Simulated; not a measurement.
Results of a calculation; reference values are marked as such.
Zn3+, 27 electrons, occupied as [Ar] 3d9 (the NIST ground configuration).

Level of theory: scalar-relativistic Kohn-Sham, SCAN, spin-polarised, spherical densities, finite nucleus; open shells are filled with parallel spins first; meta-GGA in the generalised Kohn-Sham scheme; Fermi nuclear charge, rms radius 3.9283 fm (a radial shooting solver on a logarithmic mesh with Libxc functionals).

Energy parts (hartree):
total: -1793.94814
kinetic: 1822.65508
electron-nucleus: -4281.73829
Hartree: 735.99111
exchange-correlation: -70.85603

Orbitals (lengths in bohr, moments of r in powers of bohr; r(max) is where P^2 peaks; r(90%) holds 90 % of the orbital's charge):
\begin{tabular}{lrrrrrr}
orbital & occ. & eigenvalue (hartree) & <r^4> & r(90%) & r(max) & <r^2> \\ \hline
1s up & 1 & -352.6885 & 0.00002991 & 0.0899 & 0.03292 & 0.003407 \\
1s down & 1 & -352.6883 & 0.00002991 & 0.0899 & 0.03292 & 0.003407 \\
2s up & 1 & -44.57925 & 0.006310 & 0.350 & 0.1890 & 0.06022 \\
2s down & 1 & -44.54456 & 0.006296 & 0.349 & 0.1890 & 0.06016 \\
2p up & 3 & -38.77253 & 0.004700 & 0.324 & 0.1522 & 0.04822 \\
2p down & 3 & -38.74665 & 0.004686 & 0.324 & 0.1522 & 0.04815 \\
3s up & 1 & -6.48408 & 0.4476 & 1.01 & 0.5872 & 0.5272 \\
3s down & 1 & -6.42446 & 0.4507 & 1.01 & 0.5875 & 0.5288 \\
3p up & 3 & -4.72708 & 0.5918 & 1.08 & 0.5914 & 0.5846 \\
3p down & 3 & -4.66775 & 0.5986 & 1.09 & 0.5919 & 0.5874 \\
3d up & 5 & -1.90131 & 1.654 & 1.38 & 0.5608 & 0.8404 \\
3d down & 4 & -1.84377 & 1.751 & 1.40 & 0.5629 & 0.8606 \\
\end{tabular}

The highest occupied level is 3d down at -50.172 eV. For comparison, the ionisation energy in NIST's Atomic Spectra Database is 59.57 eV (measured). In exact Kohn-Sham theory the highest level is minus the ionisation energy, but local and semilocal functionals leave it too shallow, through self-interaction and a potential that decays too fast; potentials with the right tail come closer. The density falls to 0.001 e/bohr^3 at r = 2.60 bohr. Spin moment in Bohr magnetons: 1. Summed over all electrons, <r^2> = 12.63 bohr^2, which gives a Langevin (diamagnetic) susceptibility term of -10 x 10^-6 cm^3/mol.

The calculation behind this took 0.14 s (wall time) on one thread (processor not recorded).
